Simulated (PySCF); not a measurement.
# Computed spin Hamiltonian

Species: C8H11 (doublet state).
Z-matrix (Å and degrees, PBE0-D3(BJ)/def2-SVP geometry), rows numbered from 1:
```
C 
C   1  1.5179
C   2  1.5023  1  114.79
C   3  1.3220  2  125.07  1    -2.71
C   4  1.4721  3  131.15  2  -179.78
C   5  1.5086  4  109.57  3    -0.79
C   6  1.3361  5  123.12  4     0.82
C   7  1.4981  6  124.55  5    -0.01
H   1  1.1005  2  110.98  3    59.52
H   1  1.1002  2  111.27  3   179.93
H   1  1.1004  2  110.96  3   -59.63
H   2  1.1064  1  110.10  3  -122.35
H   2  1.1060  1  110.22  3   122.58
H   5  1.1067  4  111.04  3   120.88
H   5  1.1065  4  111.13  3  -122.56
H   6  1.0953  5  117.03  4  -179.13
H   7  1.0950  6  118.85  5  -180.00
H   8  1.1080  3  109.35  2    57.56
H   8  1.1077  3  109.37  2   -56.18
```

The hyperfine couplings belong to this conformer and change with its torsions.

The species is `CCC1=[C]CC=CC1` [radical].

Level of theory: UKS B3LYP, IGLO-III on C, pcH-1 on H, non-relativistic, mean-field spin-orbit, GIAO in PySCF. Isolated species at its PBE0-D3(BJ)/def2-SVP geometry (one conformer only). Stability of the SCF solution: not tested.

| Item | Value |
| --- | --- |
| g1, g2, g3 | 2.00165, 2.00211, 2.00321 |
| g_iso | 2.00233 |
| Form of g | rhombic: the two nearest values differ by 30 % of g3 − g1 |
| ⟨S²⟩ | 0.7591 (exact 0.7500) |
| α and β electrons | 30, 29 |
| HOMO–LUMO gap, α and β orbitals | 6.15, 4.31 eV |
| Total energy | -311.48742 Eh |

Isotropic coupling and dipolar principal values T1 to T3, in MHz; ρ(0) is the spin density at the nucleus:

```
atom  isotope  a_iso     T1     T2     T3  Mulliken spin population  ρ(0) (bohr⁻³)
  C1      13C    2.3   -1.3   -0.2    1.5                      0.00         0.0020
  C2      13C   30.7   -3.3   -2.8    6.1                      0.04         0.0273
  C3      13C    2.9  -20.2    1.1   19.1                     -0.15         0.0025
  C4      13C  332.1  -77.5  -56.3  133.8                      0.99         0.2954
  C5      13C   23.1   -6.4   -5.6   12.0                      0.00         0.0206
  C6      13C   44.0   -5.8   -4.6   10.4                      0.05         0.0391
  C7      13C   -3.6   -2.1    0.1    2.0                     -0.02        -0.0032
  C8      13C   44.7   -7.1   -6.3   13.4                      0.07         0.0398
  H9       1H    2.2   -4.6   -2.9    7.5                      0.00         0.0005
 H10       1H    0.9   -1.7   -1.1    2.8                      0.00         0.0002
 H11       1H    1.6   -4.3   -2.8    7.1                      0.00         0.0004
 H12       1H  -10.0   -2.4   -2.0    4.4                      0.00        -0.0022
 H13       1H   -9.4   -2.4   -1.9    4.4                      0.00        -0.0021
 H14       1H   17.6   -6.8   -5.0   11.8                      0.01         0.0039
 H15       1H   19.3   -6.8   -5.0   11.9                      0.01         0.0043
 H16       1H   21.8   -3.4   -1.6    5.1                      0.01         0.0049
 H17       1H    8.0   -1.6   -0.6    2.2                      0.00         0.0018
 H18       1H   -5.4   -3.9   -1.2    5.2                      0.00        -0.0012
 H19       1H   -4.1   -3.9   -1.2    5.1                      0.00        -0.0009
```

The largest Mulliken spin populations are on C4 (+0.99), C3 (-0.15) and C8 (+0.07). C4 is the only atom above +0.15. The positive populations add up to 1.18 and the negative ones to -0.18, together 2S = 1.

Axes: g2 points within 3° of the C3–C8 bond.

Under fast tumbling the dipolar parts average out, and these isotropic splittings remain: 1 × 1H (H16, I = 1/2, 2 lines) with 0.78 mT, 2 × 1H (H14/H15, I = 1/2, 3 lines) with 0.66 mT, 2 × 1H (H12/H13, I = 1/2, 3 lines) with 0.35 mT, 1 × 1H (H17, I = 1/2, 2 lines) with 0.29 mT, 2 × 1H (H18/H19, I = 1/2, 3 lines) with 0.17 mT and 3 × 1H (H9/H10/H11, I = 1/2, 4 lines) with 0.06 mT.

Means are taken over nuclei equivalent by connectivity, which assumes that they swap fast.

The 13C coupling of C4 (332.1 MHz) shows only in satellite lines or after enrichment, since that isotope makes up about 1.07 % of natural carbon.

Hardware: x86-64 server, one thread, no GPU, shared host. Cost: 3.2 min wall.
